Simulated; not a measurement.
Starting geometry of a relaxation: VOCl3, start shape: square pyramidal with the centre at the apex.

```xyz
5

V      0.1059     0.0000     0.8203
O      1.9077     0.0000    -0.0199
Cl     0.1059     2.3311    -0.2668
Cl    -2.2253     0.0000    -0.2668
Cl     0.1059    -2.3311    -0.2668
```
Charge 0, spin multiplicity 1.

The numbers are results of PBE-D3(BJ)/def2-TZVP, restricted, not measurements.

After 13 energy evaluations the energy has fallen by 702.8 kJ/mol and the intended bonds are there, in a shape that is tetrahedral. The end point (C3v): minimum.

Final distances V1–O2 1.572 Å, V1–Cl3 2.147 Å, V1–Cl4 2.147 Å, V1–Cl5 2.147 Å; angles at V1 108, 108, 108, 111, 111, 111°.

Bonds are judged by distance (1.2 times the sum of covalent radii, 1.32 for bridging hydrogen, 1.5 where pieces are held stiffly; atoms across a flat four-ring of two O, N, S or halogen bridges, and doubly bridged s-block atoms, are not joined).
